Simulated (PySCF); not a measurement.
Compound: C₂H₁₀OPSi₂ (doublet state).
Cartesian coordinates in Å at the GFN2-xTB level; atoms count from 1:
```
atom  x, y, z in Å
C1     2.8105    0.3190   -0.2386
C2     1.6182    0.0359    0.5594
O3     0.9288   -1.0760    0.0769
Si4   -0.5131   -1.6775    0.5080
Si5   -2.1917   -0.0718    0.4713
P6    -1.3453    1.9487   -0.0414
H7     3.5378    1.0188    0.1184
H8     2.9219   -0.1295   -1.2043
H9     1.8816   -0.1173    1.6197
H10    0.9277    0.9174    0.5546
H11   -0.5934   -2.7272   -0.4989
H12   -0.4309   -2.2673    1.8538
H13   -3.2920   -0.4035   -0.4490
H14   -2.8391    0.1723    1.7699
H15   -2.5161    2.4854   -0.5411
H16   -0.9124    1.5815   -1.3026
```

The hyperfine couplings belong to this conformer and change with its torsions.

As a line formula: `[CH2]CO[SiH2][SiH2]P` [radical].

Theory: UKS B3LYP, pcH-1 on C H O P Si, non-relativistic, mean-field spin-orbit, GIAO (PySCF 2.14.0). One conformer (not necessarily the lowest) at the GFN2-xTB geometry, without solvent, vibrations or thermal averaging. The geometry wasn't refined by DFT: couplings that depend on bond lengths, twists or pyramidal angles can differ widely from those at the functional's own minimum. No stability test was run, so a lower SCF solution isn't excluded.

(1) What are g_iso and the isotropic 13C coupling of C1?

(2) For one electron spin and this one nucleus (I = 1/2, g_N = 1.4048), compare first-order, second-order and exact resonance fields at 3.489 GHz.

(3) Give the zero-field levels of this pair of spins.

## Answers

(1) g_iso = 2.00262 and a = +87.93 MHz, or +3.137 mT (Mulliken spin population +1.07). 13C makes up about 1.07 % of the natural element, so this concerns labelled samples or satellites.

(2) B0 = hν/(g μB) = 124.478 mT and a/B0 = 0.0252. B(1) = B0 − a·mI, B(2) = B(1) − a²[I(I+1) − mI²]/(2B0); the exact values solve the Breit–Rabi equation, nuclear Zeeman term included.

```
  mI  first order (mT)  second order (mT)  exact (mT)  exact − first order
−1/2           126.046            126.026     126.027               -0.020
+1/2           122.909            122.889     122.889               -0.020
```

(3) F = I ± 1/2 = 1 and 0, at a·I/2 = +22.0 MHz and −a(I+1)/2 = -65.9 MHz, that is |a|(I + 1/2) = 87.9 MHz apart; F = 0 lies lower.

Other couplings of abundant isotopes, left aside here: 2 × 1H 126 MHz, 2 × 1H 64 MHz, 1 × 31P 26 MHz, 2 × 1H 3 MHz.

Means are taken over nuclei equivalent by connectivity, which assumes that they swap fast. The 1H value of +126.0 MHz is a mean of couplings from 98.5 to 153.5 MHz in this one geometry, not an average over conformers. The 1H value of +3.0 MHz is a mean of couplings from -0.4 to 6.5 MHz in this one geometry, not an average over conformers.

The PySCF run behind this (16 atoms in its input) took 85 s on one thread of Arm Neoverse V2, with a peak memory of 0.96 GiB. The host was shared, so the time is rough.
